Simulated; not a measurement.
Reactions of CH7BOSSi (`[SiH3]BOCS`).

Isolated molecules relaxed with PBE0-D4/def2-TZVP; ΔE leaves out vibrations. CBS: MP2 limit from def2 TZ/QZ plus the TZ coupled-cluster correction, frozen cores. This one scheme is used for every species. DFT in def2-TZVPP. def2 core potentials past Kr. For Ge, Sn outer-core shells are correlated without core-valence functions, which leaves a few kJ/mol of doubt a bond. Scalar relativity is left out up to krypton. One conformer a species, not always the lowest. Close contacts that the SMILES don't draw, and that count in the energies: S···Al 2.54 Å in `[AlH2][O]CS`.

```
                                                                           reaction  B2PLYP (kJ/mol)  ωB97X-V (kJ/mol)  MP2/CBS(def2) (kJ/mol)  PBE-D4 (kJ/mol)
                                            `[SiH3]BOCS` + H–F → `FCOB[SiH3]` + H₂S               12                 7                      32               17
`[SiH3]BOCS` + `[CH3][Al]([NH2])[SiH2]F` → `FBOCS` + `[CH3][Al]([NH2])[SiH2][SiH3]`              -65               -67                     -65              -77
                                           `[SiH3]BOCS` + HCl → `[SiH3]BCl` + `OCS`               57                55                      53               54
                                `[SiH3]BOCS` + `N[SiH3]` → `[SiH3]BN[SiH3]` + `OCS`               18                14                      12               10
                 `[SiH3]BOCS` + `[CH3][GeH2][Cl]` → `[SiH3][BH][GeH2][Cl]` + `COCS`              223               215                     228              209
       `[SiH3]BOCS` + `[CH3][SnH2][SiH2]O` → `[CH3][SnH2][BH][SiH3]` + `O[SiH2]OCS`               52                47                      41               60
                                        `[SiH3]BOCS` + `FCS` → `[SiH3]CS` + `FBOCS`             -245              -238                    -263             -226
                    `[SiH3]BOCS` + `C[N](C)[AlH2]` → `CN(C)B[SiH3]` + `[AlH2][O]CS`              -74               -79                     -85              -88
                                `[SiH3]BOCS` + `O[SiH3]` → `[SiH3]OCS` + `OB[SiH3]`                9                 8                      10                8
                  `[SiH3]BOCS` + `C[NH][GeH2][Cl]` → `C[NH][GeH2][SiH3]` + `SCOBCl`              -33               -31                     -36              -38
```

Question: Give the CCSD(T)/CBS values in the same order. (Best estimate.)

Answer: The calculation gave: 22, -66, 55, 12, 219, 42, -248, -82, 10, -34 kJ/mol.

Largest T1 diagnostic: 0.014, for `OB[SiH3]`.

Wall-clock times of runs on species here (2 to 15 atoms): PBE-D4/def2-TZVPP single point (29 runs), 0.2 to 13 s each on 2 to 4 threads, plus one NVIDIA H100 GPU for one of the runs; wB97X-V/def2-TZVPP single point (29 runs), 0.4 to 27 s each on 2 to 4 threads, plus one NVIDIA H100 GPU for one of the runs; PBE0-D4/def2-TZVP relaxation (29 runs), 0.6 s to 8.1 min each on 2 to 4 threads, plus one NVIDIA H100 GPU for one of the runs; CCSD(T)/def2-TZVPP single point (29 runs), 0.25 s to 5.9 min each on 2 to 4 threads, plus one NVIDIA H100 GPU for 4 of the runs. They ran on various AMD EPYC, Arm Neoverse and Intel Xeon processors (where recorded). Some hosts and some GPUs were shared, and the program was a development build.
